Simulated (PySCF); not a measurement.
Gas-phase reaction: SiF4 + 4 F + C4H8 (1-butene) → SiH4 + 2 CH2FCF3

Energies from PySCF (xtb for GFN2), thermal terms from the rigid-rotor harmonic-oscillator model, ideal gas at 1 bar. † marks an energy on the PBE0/def2-TZVP geometry and frequencies; other levels use their own. MP2 and CCSD(T) freeze the core. Open shells (unrestricted): F (multiplicity 2); the rest are closed-shell singlets. GFN2 has no spin-polarisation term. Spin-orbit splitting is ignored; it lowers the true energy and changes the entropy of F. B3LYP is the form with VWN-RPA correlation. MP2 isn't extrapolated to the basis-set limit. CCSD(T) isn't extrapolated to the basis-set limit.

```
level               ΔH°(298 K), kJ
------------------  --------------
B3LYP/def2-TZVP†                 …
CCSD(T)/def2-SVP†             -558
GFN2-xTB                         …
MP2/def2-SVP†                    …
PBE0/def2-QZVP†               -540
PBE0/def2-TZVP                -553
r2SCAN/def2-TZVP†                …
LDA/def2-TZVP†                -978
ωB97X-V/def2-TZVP†            -577
```

Task: Fill in the missing entries.

Result: 
- B3LYP/def2-TZVP†, ΔH°(298 K), kJ: -520
- GFN2-xTB, ΔH°(298 K), kJ: -653
- MP2/def2-SVP†, ΔH°(298 K), kJ: -602
- r2SCAN/def2-TZVP†, ΔH°(298 K), kJ: -555
